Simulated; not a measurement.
`OB(O)[SiH2]F`. Charge 0, multiplicity 1.

```xyz
9

O    -1.231    0.492    1.247
B    -0.127   -0.111    0.715
O     0.642   -0.873    1.528
Si    0.395    0.044   -1.247
F     1.986    0.176   -1.415
H    -1.717    1.049    0.636
H     0.318   -0.893    2.436
H    -0.046   -1.138   -2.035
H    -0.220    1.254   -1.865
```

(1) What are the harmonic wavenumbers in cm⁻¹ at PBE0-D4/def2-TZVP (finite differences of forces, unscaled)? (An estimate is asked.)

(2) Is this a minimum?

(3) Give the ideal-gas thermochemistry at 298.15 K and 1 bar (rigid rotor, harmonic oscillator; point group C1, symmetry number 1).

(4) Rotational constants (cm⁻¹)?

## Answers

(1) Computed: 24, 125, 239, 342, 417, 528, 575, 591, 660, 740, 855, 905, 951, 996, 1012, 1306, 1418, 2192, 2214, 3822, 3906.

(2) Yes, all 21 modes are real.

(3) Zero-point energy 142.5 kJ/mol; H(298) − E = 162.3 kJ/mol; entropy 344.6 J/(mol·K), of which translation 165.5, rotation 112.1, vibration 67.0; G(298) − E = 59.5 kJ/mol. Modes under 100 cm⁻¹ are hindered rotations or soft bends, so the harmonic entropy is rough.

(4) 0.2321, 0.07651, 0.06159.

Wall times of runs on this molecule (9 atoms): PBE0-D4/def2-TZVP relaxation, 78 s; PBE0-D4/def2-TZVP vibrational analysis, 3.1 min. They ran on 2 threads of Intel Xeon Platinum 8259CL. The hosts were shared, so the times are rough. The program was a development build.
